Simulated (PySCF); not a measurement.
Computed shifts of a molecule C2H3BF2O, PBE0/pcSseg-1 in PySCF, GIAO, gas phase, equivalent atoms averaged, in ppm (number of nuclei): ¹⁹F: -74.3 (1), -118.7 (1). ¹³C: 180.0 (1), 102.4 (1). ¹H: 7.56 (1), 5.13 (1), 4.39 (1). References: ¹⁷O against H2O (σ = 334.2 ppm); ¹¹B against BF3 (σ = 88.8 ppm); ¹⁹F against CFCl3 (σ = 167.2 ppm); ¹³C against TMS (σ = 186.3 ppm); ¹H against TMS (σ = 31.56 ppm), references at their B3LYP-D3(BJ)/def2-TZVP geometries, non-relativistic. Geometry: PBE0-D3(BJ)/def2-SVP. The values are those of a single conformer.

Task: Which structure fits?
A) OB(F)/C=C/F
B) FB1OC[C@H]1F
C) O=CCB(F)F
D) O=CB(F)CF

Result: A, OB(F)/C=C/F
